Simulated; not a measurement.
**Ligand exchange: AlH(CH3)I + C2H3FI2 → Al(CH3)I2 + C2H4FI**

Species: AlH(CH3)I, singlet; C2H3FI2 `FC(I)CI`, singlet; Al(CH3)I2, singlet; C2H4FI (1-fluoro-2-iodoethane) `FCCI`, singlet. The partners trade H for I: Al–H and C–I bonds give way to Al–I and C–H.

Shapes, held fixed at every level: PBE0-D4/def2-TZVP. Flexible molecules stand in one conformer, not always the lowest. Programs: an electronic-structure code. Electronic energies: no zero-point or thermal term.

| level | kind | ΔE (kJ/mol) | less CCSD(T)/def2-TZVPP | core time (sum over the molecules) |
| --- | --- | --- | --- | --- |
| PBE-D4/def2-TZVPP | GGA | -192.4 | +11.9 | 31 s |
| B3LYP-D4/def2-TZVPP | global hybrid | -197.9 | +6.4 | 53 s |
| BHLYP-D4/def2-TZVPP | global hybrid | -213.7 | -9.4 | 46 s |
| wB97X-V/def2-TZVPP | range-separated hybrid | -204.8 | -0.5 | 91 s |
| B2PLYP/def2-TZVPP | double hybrid | -204.3 | 0.0 | 63 s |
| CCSD(T)/def2-SVP | coupled cluster or CI | -208.2 | -3.9 | 91 s |
| CCSD/def2-TZVPP | coupled cluster or CI | -208.9 | -4.6 | – |
| CCSD(T)/def2-TZVPP | coupled cluster or CI | -204.3 | 0.0 | 37 min |

The highest level, CCSD(T)/def2-TZVPP, gives ΔE = -204.3 kJ/mol; the levels span -213.7 to -192.4. The column of differences is taken from that level and isn't an error. No measured value is set beside it here. For atoms past krypton def2 sets carry core potentials with scalar relativity. Outer-core shells of I are correlated, in sets that cover them unevenly. Core time is wall time times threads, on shared x86 and Arm servers, and rough.

Run times: 30 timed runs behind this (inputs of 7 to 8 atoms) needed 2 s to 6.3 min of wall time each (median 5.2 s), on 2 to 4 threads (processor not recorded). Of these: PBE-D4/def2-TZVPP single point (4 runs, 7 to 8 atoms), 2 to 3.7 s each; PBE0-D4/def2-TZVP vibrational analysis (2 runs, 8 atoms), 2.1 to 2.6 min each. Each time covers all that its run computed. The program was a development build.
